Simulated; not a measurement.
Isoelectronic series with 1 electrons, each ion in its NIST ground configuration. Method: scalar-relativistic Kohn-Sham, PBE, spin-polarised, spherical densities, finite nucleus; open shells are filled with parallel spins first (spin-orbit coupling, left out, can overturn this in heavy ions); Fermi nuclear charge, rms radius of each element as measured or else 0.836 A^(1/3) + 0.57 fm; computed with a radial shooting solver on a logarithmic mesh with Libxc functionals. Total energies (hartree) and orbital eigenvalues (hartree):

ion	configuration	E (hartree)	1s up
H	1s1	-0.50000	-0.27909
C5+	1s1	-17.97634	-16.61269
S15+	1s1	-128.34271	-124.6761
Sc20+	1s1	-221.68238	-216.8493
Fe25+	1s1	-340.93994	-334.9254
Ga30+	1s1	-486.62194	-479.4070
Kr35+	1s1	-659.36520	-650.9264
Nb40+	1s1	-859.95108	-850.2602
Pd45+	1s1	-1089.32249	-1078.346
Sb50+	1s1	-1348.61191	-1336.310
Ba55+	1s1	-1639.1666	-1625.492
Pm60+	1s1	-1962.5938	-1947.491
Dy65+	1s1	-2320.7834	-2304.189
Lu70+	1s1	-2716.0413	-2697.878
Os75+	1s1	-3151.1329	-3131.311
Tl80+	1s1	-3629.3479	-3607.759
Rn85+	1s1	-4154.5704	-4131.087
Pa90+	1s1	-4732.0793	-4706.544
Cm95+	1s1	-5367.6520	-5339.875
Md100+	1s1	-6069.2106	-6038.953
Sg105+	1s1	-6846.4780	-6813.441

Run times: 21 timed runs behind this took 0.04 to 0.08 s of wall time each (median 0.05 s), on one thread (processor not recorded).
